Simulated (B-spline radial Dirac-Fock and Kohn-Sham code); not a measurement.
# Dipole and non-dipole photoemission parameters of Th⁴⁺ 4f7/2

System: the Th⁴⁺ ion, configuration [Xe] 4f14 5d10 6s2 6p6; threshold 383.5 eV (orbital energy of the model). Model: Dirac-Hartree-Slater photoionisation with a Latter tail; cross sections with all multipoles, angular parameters from the dipole term and its interference with E2. Program: a B-spline atomic structure program.

For linearly polarised light dσ/dΩ = σ/(4π) [1 + β P₂(cos θ) + (δ + γ cos²θ) sin θ cos φ], with θ from the polarisation vector and φ the angle between the beam and the projection of the electron momentum on the plane normal to the polarisation.

| hν (eV) | σ (kb) | β | γ | δ |
| --- | --- | --- | --- | --- |
| 454 | 2000 | 0.624 | -0.002 | 0.000 |
| 459 | 2070 | 0.578 | -0.003 | 0.000 |
| 487 | 2330 | 0.415 | -0.011 | 0.001 |
| 523 | 2410 | 0.341 | -0.017 | 0.001 |
| 600 | 2240 | 0.365 | -0.028 | 0.005 |
| 749 | 1640 | 0.535 | -0.039 | 0.015 |
| 848 | 1300 | 0.636 | -0.038 | 0.022 |
| 898 | 1150 | 0.680 | -0.035 | 0.025 |
| 945 | 1030 | 0.718 | -0.032 | 0.028 |
| 1000 | 906 | 0.757 | -0.026 | 0.032 |
| 1120 | 691 | 0.828 | -0.010 | 0.039 |
| 1210 | 568 | 0.871 | 0.006 | 0.044 |
| 1253.6 | 518 | 0.889 | 0.014 | 0.047 |
| 1500 | 319 | 0.965 | 0.070 | 0.060 |
| 2600 | 59.7 | 1.060 | 0.379 | 0.111 |
| 3020 | 36.3 | 1.056 | 0.495 | 0.128 |
| 4580 | 8.42 | 0.997 | 0.865 | 0.190 |
| 4640 | 8.03 | 0.994 | 0.877 | 0.193 |
| 6000 | 3.08 | 0.931 | 1.121 | 0.246 |
| 6690 | 2.03 | 0.901 | 1.225 | 0.273 |
| 8047.8 | ? | ? | ? | ? |
| 10100 | 0.392 | 0.776 | 1.599 | 0.400 |

Question: Give the values at Cu Kα (8047.8 eV).

Answer: σ = 0.981 kb, β = 0.846, γ = 1.397, δ = 0.324.

Values without a named source are computed, but for edge energies of neutral atoms, which are taken from tables.
